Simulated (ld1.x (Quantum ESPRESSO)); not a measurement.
## PBE ultrasoft dataset for boron (B), scalar-relativistic all-electron reference.

```json
{"Element": "boron", "Generator": "ld1.x (Quantum ESPRESSO) 7.5", "Type": "ultrasoft", "Functional": "PBE", "Relativity": "scalar-relativistic", "Frozen core": "[He]", "Valence charge": "3", "Reference configuration": "2s1 2p2", "Partial waves": "2s (bound): rcut 0.95, rcutus 1.15 bohr; 2s channel at -0.1 Ry: rcut 0.95, rcutus 1.15 bohr; 2p (bound): rcut 3.15, rcutus 3.75 bohr; 2p channel at 1.05 Ry: rcut 3.15, rcutus 3.75 bohr; 3d channel at -0.05 Ry: rcut 2.60, rcutus 2.85 bohr; 3d channel at 1.9 Ry: rcut 2.60, rcutus 2.85 bohr", "Local potential": "all-electron potential smoothed inside 0.90 bohr (lloc = -1)", "Core correction": "none", "Augmentation charge": "PSQ, inside the norm-conserving radii"}
```

All-electron outer shells of the reference configuration (PBE, scalar-relativistic, ld1.x):

```tsv
shell	level (eV)	outermost node (bohr)	outermost maximum (bohr)
1s	-181.74	–	0.21
2s	-9.92	0.46	1.52
2p	-4.06	–	1.55
```

What the tests gave:

```json
{
 "Cutoffs needed": "18 Ry and 30 Ry (the cutoffs (Ry, on a coarse ladder) from which the occupation-weighted sum of valence levels, in a spherical-Bessel basis at the reference potential, stays within 10 and 1 mRy of its value at 400 Ry)",
 "Ghost test": "no extra level below or beside the all-electron valence levels (s, p, d, f tested) (spherical-Bessel basis up to 400 Ry, 20 bohr box)",
 "Largest excitation error": "+341 meV (all-electron minus pseudo) for 2s1 2p0, out of 7 test configurations",
 "Lowest eigenvalue of the overlap operator": "0.61 (s channel)",
 "Density cutoff estimated by the generator": "253 Ry"
}
```

Generation and tests took about 0.88 s on one core of a shared server CPU.
